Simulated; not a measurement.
Zn7+, configuration [Ar] 3d5 (the NIST ground configuration). Method: Dirac Kohn-Sham, LDA (Slater exchange, Perdew-Wang correlation), spin-unpolarised, spherical densities, finite nucleus; open shells are shared between the two j in proportion to 2j + 1; Fermi nuclear charge, rms radius 3.9283 fm; computed with a radial shooting solver on a logarithmic mesh with Libxc functionals.

Radial electron density D(r) = 4 pi r^2 rho(r):

```
   r/bohr * D(r) (the largest magnitude, 41.7, reaches the edge; | marks zero)
 0.003336 |  *
 0.004207 |    *
 0.005305 |      *
  0.00669 |         *
 0.008437 |             *
  0.01064 |                   *
  0.01331 |                         *
  0.01679 |                                *
  0.02117 |                                       *
   0.0267 |                                             *
  0.03367 |                                               *
  0.04246 |                                              *
  0.05312 |                                          *
    0.067 |                                       *
  0.08449 |                                       *
   0.1066 |                                             *
   0.1344 |                                                    *
   0.1695 |                                                      *
    0.212 |                                              *
   0.2674 |                                *
   0.3372 |                       *
   0.4252 |                         *
   0.5363 |                            *
   0.6709 |                         *
   0.8461 |               *
    1.067 |      *
    1.346 | *
    1.697 *
     2.14 *
```

D(r) has 3 maxima, at r = 0.0353, 0.158, 0.549 bohr, and minima at 0.0749, 0.359 bohr, inside which lie 2.10, 10.79 electrons.

The calculation behind this took 0.07 s on one thread (processor not recorded).
